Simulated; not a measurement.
Fm IV, 97 electrons, occupied as [Rn] 5f10 6d1 (not the ground configuration).

Calculated with a radial shooting solver on a logarithmic mesh with Libxc functionals: scalar-relativistic Kohn-Sham, r2SCAN, spin-polarised, spherical densities, finite nucleus; open shells are filled with parallel spins first (spin-orbit coupling, left out, can overturn this in heavy ions); meta-GGA in the generalised Kohn-Sham scheme; Fermi nuclear charge, rms radius 5.89 fm (estimated from 0.836 A^(1/3) + 0.57 fm).

Energy parts (hartree):
part                       energy
total                 -34694.8517
kinetic                42394.7948
electron-nucleus      -89174.4309
Hartree                12634.0896
exchange-correlation    -549.3051

Orbitals (lengths in bohr, moments of r in powers of bohr; <r^-3> diverges for s and p1/2; r(max) is where P^2 peaks):
| orbital | occ. | eigenvalue (hartree) | <r^-3> | <r^2> | r(max) |
|---|---|---|---|---|---|
| 1s down | 1 | -5245.880 | - | 0.0002050 | 0.006917 |
| 1s up | 1 | -5245.880 | - | 0.0002050 | 0.006917 |
| 2s up | 1 | -1016.235 | - | 0.003026 | 0.04224 |
| 2s down | 1 | -1016.234 | - | 0.003026 | 0.04224 |
| 2p up | 3 | -817.0321 | 68370 | 0.002845 | 0.03707 |
| 2p down | 3 | -817.0306 | 68370 | 0.002845 | 0.03707 |
| 3s up | 1 | -264.8736 | - | 0.01941 | 0.1203 |
| 3s down | 1 | -264.8408 | - | 0.01941 | 0.1203 |
| 3p up | 3 | -210.4657 | 17180 | 0.02160 | 0.1252 |
| 3p down | 3 | -210.4304 | 17180 | 0.02160 | 0.1252 |
| 3d up | 5 | -169.0859 | 1749 | 0.01816 | 0.1029 |
| 3d down | 5 | -169.0583 | 1749 | 0.01816 | 0.1029 |
| 4s up | 1 | -71.94843 | - | 0.08795 | 0.2668 |
| 4s down | 1 | -71.93318 | - | 0.08799 | 0.2669 |
| 4p up | 3 | -54.18776 | 4725 | 0.1051 | 0.2892 |
| 4p down | 3 | -54.17887 | 4722 | 0.1051 | 0.2892 |
| 4d up | 5 | -38.34227 | 446.3 | 0.1138 | 0.2917 |
| 4d down | 5 | -38.33031 | 446.0 | 0.1138 | 0.2917 |
| 4f up | 7 | -22.35083 | 102.7 | 0.1078 | 0.2500 |
| 4f down | 7 | -22.32373 | 102.6 | 0.1078 | 0.2501 |
| 5s up | 1 | -17.63098 | - | 0.3616 | 0.5447 |
| 5s down | 1 | -17.54173 | - | 0.3600 | 0.5438 |
| 5p up | 3 | -11.97743 | 1201 | 0.4650 | 0.6091 |
| 5p down | 3 | -11.85662 | 1212 | 0.4630 | 0.6078 |
| 5d up | 5 | -6.53279 | 96.56 | 0.6223 | 0.6775 |
| 5d down | 5 | -6.39316 | 97.29 | 0.6212 | 0.6760 |
| 6s up | 1 | -3.52515 | - | 1.685 | 1.131 |
| 6s down | 1 | -3.41853 | - | 1.707 | 1.135 |
| 6p up | 3 | -2.13068 | 202.5 | 2.576 | 1.360 |
| 6p down | 3 | -2.04825 | 197.2 | 2.609 | 1.366 |
| 5f up | 7 | -1.52007 | 12.72 | 1.255 | 0.8116 |
| 5f down | 3 | -1.38552 | 12.58 | 1.289 | 0.8122 |
| 6d up | 1 | -0.93964 | 9.166 | 5.457 | 1.850 |
| 6d down | 0 | -0.86789 | 9.001 | 5.602 | 1.853 |

The highest occupied level is 6d up at -25.569 eV. Summed over all electrons, <r^2> = 50.61 bohr^2, which gives a Langevin (diamagnetic) susceptibility term of -40.1 x 10^-6 cm^3/mol. The density falls to 0.001 e/bohr^3 at r = 3.52 bohr. The spin density at the nucleus is -35.8 e/bohr^3 (1s 0.1, 2s -3.7, 3s -36.2, 4s 48.9, 5s -128.2, 6s 83.3). Spin moment in Bohr magnetons: 5.

Time and hardware: the run behind this needed 0.39 s on one thread (processor not recorded).
